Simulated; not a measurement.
Consider the cleavage of the Si–Al bond: `FC[SiH2][AlH][Cl]` + HI → `FC[SiH2]I` + `[AlH2][Cl]`.

Computed with an electronic-structure code on PBE0-D4/def2-TZVP structures; ΔE is electronic, products minus reactants. CCSD(T)/CBS is the MP2 limit (def2-TZVPP, def2-QZVPP) plus CCSD(T) − MP2 in def2-TZVPP, frozen cores. This one scheme is used for every species. Functionals use def2-TZVPP. def2 core potentials past Kr. For I outer-core shells are correlated without core-valence functions, which leaves a few kJ/mol of doubt a bond. One conformer a species, not always the lowest. Close contacts that the SMILES don't draw, and that count in the energies: Al···F 2.02 Å in `FC[SiH2][AlH][Cl]`.

`FC[SiH2][AlH][Cl]`:

Cartesian coordinates in Å:
```
F -1.207 0.437 -0.661
C -0.858 -0.930 -0.193
Si 0.798 -0.634 0.746
Al 0.369 1.598 -0.151
Cl 1.282 1.993 -2.018
H -1.725 -1.228 0.394
H -0.801 -1.512 -1.111
H 0.585 -0.987 2.177
H 1.829 -1.545 0.182
H -0.271 2.807 0.635
```

HI:

```xyz
2

I     0.725   -0.227   -0.267
H    -0.725    0.227    0.267
```

`FC[SiH2]I`:

Cartesian coordinates in Å:
```
F -1.124 -1.083 -1.162
C 0.135 -0.729 -0.707
Si 0.023 0.485 0.739
I -0.976 2.579 0.002
H 0.700 -0.297 -1.539
H 0.654 -1.639 -0.381
H 1.400 0.759 1.221
H -0.813 -0.074 1.827
```

`[AlH2][Cl]`:

```xyz
4

Al    0.090    0.133   -0.008
Cl   -1.081   -1.604    0.091
H     0.213    0.849   -1.405
H     0.779    0.623    1.321
```

CCSD(T)/CBS gives -13.5 kcal/mol.

**Question.** Another level gave -12.0 kcal/mol. Which?
A. ωB97M-V/def2-TZVPP
B. B2PLYP/def2-TZVPP
C. r2SCAN/def2-TZVPP
D. PBE-D4/def2-TZVPP

**Answer.** C. r2SCAN -12.0, ωB97M-V -13.0, B2PLYP -14.0, PBE-D4 -10.7 kcal/mol.

Largest T1 diagnostic among the species: 0.012.

From PBE to PBE0 (25 % exact exchange), in def2-TZVPP and without D4, ΔE moves by −1.6 kcal/mol. In def2-TZVPP, CCSD(T) changes the Hartree–Fock value by +7.5 kcal/mol (the triples alone add +1.0 kcal/mol) and MP2 changes it by +4.0 kcal/mol.

CCSD(T)/CBS has its own doubt, a few kJ/mol and more with outer-core shells, so smaller differences from it don't rank the levels.

Wall-clock times of runs on species here (2 to 10 atoms): B97M-V/def2-TZVPP single point (2 runs), 0.9 to 1.6 s each; PBE0-D4/def2-TZVPP single point (4 runs), 0.35 to 3 s each; PBE0-D4/def2-TZVP vibrational analysis (2 runs), 2.9 to 3.6 s each; wB97M-V/def2-TZVPP single point (4 runs), 1.2 to 11 s each; PBE0-D4/def2-TZVP relaxation (4 runs), 1.8 to 31 s each; CCSD(T)/def2-TZVPP single point (4 runs), 0.8 s to 2 min each. They ran on 2 to 4 threads of Arm Neoverse V1 or Arm Neoverse V2 (where recorded). Some hosts were shared with other jobs. The program was a development build.
